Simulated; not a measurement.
`C[SiH2][SiH](C)F` + `[SH][GeH3]` → `C[S][GeH3]` + `C[SiH2][SiH2]F` at 298.15 K and 1 bar (substitution at a C–Si bond).

Gas-phase electronic energies from the program, PBE0-D4/def2-TZVP geometries. CCSD(T)/CBS adds triple-zeta CCSD(T) − MP2 to the extrapolated MP2 energy (def2 sets, frozen cores). For Ge outer-core shells are correlated without core-valence functions, which leaves a few kJ/mol of doubt a bond. Scalar relativity is left out up to krypton. Each species was taken in one conformer, which may not be the lowest.

```
           species  CCSD(T)/CBS energy (Eh)  H − E (kJ/mol)  S (J/(mol·K))
`C[SiH2][SiH](C)F`               -759.55623           294.8          389.2
      `[SH][GeH3]`              -2476.30083            99.2          286.9
      `C[S][GeH3]`              -2515.55711           181.3          324.6
  `C[SiH2][SiH2]F`               -720.27653           214.7          350.6
```

H − E and S are ideal-gas, rigid-rotor, harmonic terms from PBE0-D4/def2-TZVP, for one conformer and one mirror image of each species. 1 Eh = 2625.50 kJ/mol, R = 8.31446 J/(mol·K).

Task: By hand: ΔE, ΔH, ΔS and ΔG.

Result: ΔE = (-2515.55711) + (-720.27653) − (-759.55623) − (-2476.30083) = 0.02342 Eh = 61.5 kJ/mol. Δ(H − E) = 181.3 + 214.7 − 294.8 − 99.2 = 2.0, so ΔH = 63.5 kJ/mol. ΔS = 324.6 + 350.6 − 389.2 − 286.9 = -0.9 J/(mol·K). ΔG = 63.5 − 298.15 × (-0.9)/1000 = 63.8 kJ/mol.

Task: By hand: the equilibrium constant, and the temperature at which ΔG would vanish if ΔH and ΔS stayed fixed.

Result: log₁₀ K = −ΔG/(RT ln 10) = -11.2. ΔH and −TΔS have one sign here, so there is no such temperature. One of them is within its doubt of zero, so this could turn.

The number of gas molecules stays the same, so ΔS is small and ΔH decides. A doubt of 5 kJ/mol in ΔE shifts log₁₀ K by 0.9 here. Other conformers and mirror images would add mixing entropy, several J/(mol·K) or more a flexible species. Modes under 60 cm⁻¹, often nearly free rotors, make the harmonic entropy too high. These are equilibria of isolated gas molecules and say nothing of rates. Largest T1 diagnostic: 0.012 (customary marks: 0.02 for closed shells, 0.045 for open ones).

Wall-clock times of runs on species here (6 to 14 atoms): PBE0-D4/def2-TZVP relaxation (4 runs), 8.5 to 19 s each; PBE0-D4/def2-TZVP vibrational analysis (4 runs), 33 s to 1.8 min each. They ran on 2 to 4 threads of AMD EPYC 7B13 or AMD EPYC 9R45 (where recorded). Some hosts were shared, and the program was a development build.
